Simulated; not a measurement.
Start from `BCC(C)=S` and change one atom or group to get `C=NC(C)=S`.

PBE0-D4/def2-TZVP geometries, multiplicity 1. Each molecule was computed in one conformer, which needn't be the lowest.

```json
{"property": "size of the dipole moment (B3LYP/def2-TZVPP) / D", "`BCC(C)=S`": "2.86"}
{"property": "HOMO–LUMO gap (B3LYP/def2-TZVPP) / eV", "`BCC(C)=S`": "4.00"}
{"property": "HOMO–LUMO gap (ωB97M-V/def2-TZVPP) / eV", "`BCC(C)=S`": "8.69"}
{"property": "HOMO energy (PBE/def2-TZVPP) / eV", "`BCC(C)=S`": "-5.05"}
{"property": "size of the dipole moment (ωB97M-V/def2-TZVPP) / D", "`BCC(C)=S`": "2.83"}
{"property": "HOMO–LUMO gap (PBE0/def2-TZVPP) / eV", "`BCC(C)=S`": "4.44"}
```

**Question.** What does the change do to each property? (An estimate is asked.)

**Answer.** Computed: 
```
                                          property  `C=NC(C)=S`  shift
  size of the dipole moment (B3LYP/def2-TZVPP) / D         2.92   0.06
             HOMO–LUMO gap (B3LYP/def2-TZVPP) / eV         3.96  -0.04
           HOMO–LUMO gap (ωB97M-V/def2-TZVPP) / eV         8.76   0.07
                 HOMO energy (PBE/def2-TZVPP) / eV        -5.15  -0.10
size of the dipole moment (ωB97M-V/def2-TZVPP) / D         2.94   0.11
              HOMO–LUMO gap (PBE0/def2-TZVPP) / eV         4.40  -0.04
```

Dipoles are sizes alone; their direction can turn.

B3LYP here is the variant with VWN-RPA as its local correlation; programs differ in this.

Positive LUMOs are unbound, so they and the gaps depend on the basis.

Wall-clock times of runs on species here (10 to 12 atoms): PBE0-D4/def2-TZVPP single point (2 runs), 3.1 to 3.5 s each; B97M-V/def2-TZVPP single point, 9 s; wB97M-V/def2-TZVPP single point (2 runs), 10 to 14 s each; PBE0-D4/def2-TZVP relaxation (2 runs), 36 to 52 s each; PBE0-D4/def2-TZVP vibrational analysis, 2.3 min. They ran on 4 threads of Arm Neoverse V1 (where recorded). Some hosts were shared, so the times are rough. The program was a development build.
